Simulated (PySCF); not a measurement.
## Broadened absorption spectrum of C8H8O

C₈H₈O.
Structure used (GFN2-xTB), in Å, numbered top down from 1:
```xyz
17
C8H8O angstrom
C      0.720   -2.278    1.397
C      0.795   -1.272    0.746
C      0.862   -0.105   -0.055
C      1.695    0.862    0.236
C      2.520    1.818    0.502
C     -0.100   -0.013   -1.225
C     -1.386    0.594   -0.690
C     -2.323   -0.396   -0.052
O     -1.608    1.776   -0.748
H      0.666   -3.150    1.977
H      3.518    1.844    0.092
H      2.247    2.635    1.151
H     -0.279   -1.008   -1.633
H      0.318    0.644   -1.988
H     -2.759   -1.022   -0.829
H     -1.775   -1.040    0.633
H     -3.120    0.122    0.475
```

The calculation used PySCF, TDDFT PBE0/def2-SVPD, vertical, gas phase, core orbitals frozen in the response.

Computed states:

| state | E (eV) | f |
| --- | --- | --- |
| S1 | 4.28 | 0.013 |
| S2 | 5.04 | 0.0037 |
| S3 | 5.39 | 0.143 |
| S4 | 5.43 | 0.023 |
| S5 | 5.59 | 0.019 |
| S6 | 5.85 | 0.0001 |

Broadening: Gaussians 0.3 eV wide at half height, area fixed by f = 4.319×10⁻⁹ ∫ε dν̃. The width is an assumption, not a result. The curve ends short of the highest state used, and states not computed would add to its high-energy end.

(1) What does the envelope look like, and where are its maxima?

(2) On this curve, what absorbance would a 10⁻⁵ mol/L sample give at 248 nm over a 1 cm path?

(3) Coming from long wavelengths, where does ε first pass 100 L mol⁻¹ cm⁻¹?

Answers

(1) 
```json
{"λ (nm)": "236.0", "ε (L mol⁻¹ cm⁻¹)": "8114"}
{"λ (nm)": "238.5", "ε (L mol⁻¹ cm⁻¹)": "4673"}
{"λ (nm)": "241.0", "ε (L mol⁻¹ cm⁻¹)": "2393"}
{"λ (nm)": "243.5", "ε (L mol⁻¹ cm⁻¹)": "1187"}
{"λ (nm)": "246.1", "ε (L mol⁻¹ cm⁻¹)": "630"}
{"λ (nm)": "248.6", "ε (L mol⁻¹ cm⁻¹)": "396"}
{"λ (nm)": "251.1", "ε (L mol⁻¹ cm⁻¹)": "264"}
{"λ (nm)": "253.6", "ε (L mol⁻¹ cm⁻¹)": "169"}
{"λ (nm)": "256.1", "ε (L mol⁻¹ cm⁻¹)": "99"}
{"λ (nm)": "258.6", "ε (L mol⁻¹ cm⁻¹)": "52"}
{"λ (nm)": "261.1", "ε (L mol⁻¹ cm⁻¹)": "25"}
{"λ (nm)": "263.6", "ε (L mol⁻¹ cm⁻¹)": "14"}
{"λ (nm)": "266.2", "ε (L mol⁻¹ cm⁻¹)": "18"}
{"λ (nm)": "268.7", "ε (L mol⁻¹ cm⁻¹)": "38"}
{"λ (nm)": "271.2", "ε (L mol⁻¹ cm⁻¹)": "84"}
{"λ (nm)": "273.7", "ε (L mol⁻¹ cm⁻¹)": "169"}
{"λ (nm)": "276.2", "ε (L mol⁻¹ cm⁻¹)": "303"}
{"λ (nm)": "278.7", "ε (L mol⁻¹ cm⁻¹)": "488"}
{"λ (nm)": "281.2", "ε (L mol⁻¹ cm⁻¹)": "706"}
{"λ (nm)": "283.7", "ε (L mol⁻¹ cm⁻¹)": "924"}
{"λ (nm)": "286.3", "ε (L mol⁻¹ cm⁻¹)": "1105"}
{"λ (nm)": "288.8", "ε (L mol⁻¹ cm⁻¹)": "1197"}
{"λ (nm)": "291.3", "ε (L mol⁻¹ cm⁻¹)": "1190"}
{"λ (nm)": "293.8", "ε (L mol⁻¹ cm⁻¹)": "1091"}
{"λ (nm)": "296.3", "ε (L mol⁻¹ cm⁻¹)": "925"}
{"λ (nm)": "298.8", "ε (L mol⁻¹ cm⁻¹)": "729"}
{"λ (nm)": "301.3", "ε (L mol⁻¹ cm⁻¹)": "536"}
{"λ (nm)": "303.9", "ε (L mol⁻¹ cm⁻¹)": "363"}
{"λ (nm)": "306.4", "ε (L mol⁻¹ cm⁻¹)": "234"}
{"λ (nm)": "308.9", "ε (L mol⁻¹ cm⁻¹)": "142"}
{"λ (nm)": "311.4", "ε (L mol⁻¹ cm⁻¹)": "82"}
{"λ (nm)": "313.9", "ε (L mol⁻¹ cm⁻¹)": "44"}
{"λ (nm)": "316.4", "ε (L mol⁻¹ cm⁻¹)": "23"}
{"λ (nm)": "318.9", "ε (L mol⁻¹ cm⁻¹)": "11"}
{"λ (nm)": "321.4", "ε (L mol⁻¹ cm⁻¹)": "5"}
{"λ (nm)": "324.0", "ε (L mol⁻¹ cm⁻¹)": "2"}
```

Maxima: 290 nm (4.28 eV), ε about 1200, made up of S1 (100%) (ε in L mol⁻¹ cm⁻¹; maxima over ε = 5, shares over 10%). At its high-energy end, 5.25 eV, the curve is still rising (ε about 7900, from S3 and S4).

(2) 248 nm is 4.999 eV, where ε is about 440 L mol⁻¹ cm⁻¹, so A = ε c l ≈ 0.0044 (Beer–Lambert, with the gas-phase spectrum and the assumed width).

(3) At about 310 nm (3.99 eV), 0.28 eV below S1.

The run took 26 s wall (with the writing of density and orbital grids) on an AMD EPYC 9R45 with one thread, no GPU, on a shared host, and the process peaked at 1.0 GiB of memory.

One conformer stands for the species.
